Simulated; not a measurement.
Species: Li III. Configuration: 1s0.75 2p0.25 (fractional occupations, a model configuration).

Calculated with a radial shooting solver on a logarithmic mesh with Libxc functionals: scalar-relativistic Kohn-Sham, LDA (Slater exchange, VWN5 correlation), spin-polarised, spherical densities, finite nucleus; open shells are filled with parallel spins first; Fermi nuclear charge, rms radius 2.444 fm.

Energy parts (eV):
part                    energy
total                  -98.371
kinetic                 97.897
electron-nucleus      -197.292
Hartree                 18.040
exchange-correlation   -17.016

Orbitals (lengths in bohr, moments of r in powers of bohr):
orbital,occ.,eigenvalue (eV),<r>
1s up,0.75,-107.6608,0.5020
2s up,0,-21.7044,2.183
2p up,0.25,-20.3679,1.899
3p up,0,-7.8441,4.922

The highest occupied level is 2p up at -20.368 eV. The configuration is held as typed, so some empty levels lie below it. Summed over all electrons, <r^2> = 1.342 bohr^2, which gives a Langevin (diamagnetic) susceptibility term of -1.06 x 10^-6 cm^3/mol. Spin moment in Bohr magnetons: 1.

The calculation behind this needed 0.04 s of wall time on one thread (processor not recorded).
